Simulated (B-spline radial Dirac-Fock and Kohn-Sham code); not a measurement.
## Electron momentum distribution of U⁷⁺: Compton profiles

System: the U⁷⁺ ion in the configuration [Xe] 4f14 5d10 6s2 6p5.

Input of the calculation (task.json; shells as n, l, electrons):

```json
{"items": [{
  "Z": 92,
  "q": 7,
  "cfg": [[1, 0, 2], [2, 0, 2], [2, 1, 6], [3, 0, 2], [3, 1, 6], [3, 2, 10], [4, 0, 2], [4, 1, 6], [4, 2, 10], [4, 3, 14], [5, 0, 2], [5, 1, 6], [5, 2, 10], [6, 0, 2], [6, 1, 5]],
  "A": 238,
  "rrms": 5.8571,
  "do": ["scatter"],
  "s": [0.0, 0.07, 0.09, 0.11, 0.13, 0.16, 0.2, 0.25, 0.31, 0.39, 0.48, 0.59, 0.73, 0.91, 1.13, 1.4, 1.73, 2.15, 2.66, 3.3, 4.09, 5.07, 6.29],
  "pz": [0, 0.1, 0.2, 0.3, 0.4, 0.5, 0.6, 0.8, 1.0, 1.2, 1.4, 1.6, 1.8, 2.0, 2.5, 3.0, 4.0, 5.0, 7.0, 10.0, 15.0, 20.0, 30.0, 40.0, 60.0, 100.0],
  "hv_scatter": [1000, 2000, 10000, 17479.3, 20000, 30000, 50000, 1000000]
}]}
```

Launch: `python xray_run.py task.json out`

Model: the impulse approximation on Dirac-Fock orbitals of the configuration average with a finite nucleus. Program: a B-spline atomic structure program. pz is in atomic units of momentum; subshell profiles are per electron, for a selection of subshells; open shells are spread over both j values by their weights.

```
 pz   J total   J 4d3/2   J 4f7/2   J 5p1/2   J 6p3/2
  0     8.338    0.0589    0.0478     0.155     0.361
0.2     8.280    0.0589    0.0478     0.155     0.360
0.3     8.205    0.0589    0.0478     0.155     0.359
0.4     8.098    0.0589    0.0478     0.155     0.354
0.5     7.959    0.0589    0.0478     0.155     0.346
0.6     7.787    0.0589    0.0478     0.155     0.333
0.8     7.364    0.0589    0.0478     0.153     0.291
  1     6.877    0.0589    0.0478     0.151     0.233
1.2     6.387    0.0589    0.0478     0.148     0.170
1.4     5.945    0.0589    0.0478     0.142     0.114
1.6     5.572    0.0589    0.0478     0.135    0.0724
1.8     5.265    0.0588    0.0478     0.127    0.0467
  2     5.003    0.0588    0.0478     0.117    0.0336
2.5     4.420    0.0586    0.0478    0.0890    0.0276
  3     3.848    0.0580    0.0477    0.0612    0.0253
  4     2.921    0.0555    0.0470    0.0241    0.0104
  5     2.405    0.0503    0.0452    0.0125   0.00347
  7     1.795    0.0340    0.0375    0.0107   0.00257
 10     1.087    0.0121    0.0222   0.00348  0.000619
 15    0.5365   0.00248   0.00655   0.00112  0.000273
 20    0.3078   0.00224   0.00173  0.000716  0.000118
 30    0.1242  0.000977  0.000135  8.87e-05  1.94e-05
 40   0.05972  0.000274  1.43e-05  6.50e-05  1.71e-05
 60   0.01963  2.39e-05    < 1e-6  3.32e-05  5.22e-06
100  0.004639    < 1e-6    < 1e-6  4.51e-06    < 1e-6
```

J(0) = 8.338. The 6p3/2 subshell gives the largest part, 14 %.

Mean momentum ⟨p⟩ by subshell (a.u.): 1s1/2 111, 2s1/2 39.5, 2p1/2 51.3, 2p3/2 41.3, 3s1/2 19.6, 3p1/2 23.3, 3p3/2 20.3, 3d3/2 24.4, 3d5/2 23.5, 4s1/2 10.5, 4p1/2 11.8, 4p3/2 10.6, 4d3/2 11.9, 4d5/2 11.5, 4f5/2 12.5, 4f7/2 12.4, 5s1/2 5.23, 5p1/2 5.62, 5p3/2 5.06, 5d3/2 5.18, 5d5/2 5.01, 6s1/2 2.50, 6p1/2 2.62, 6p3/2 2.38.
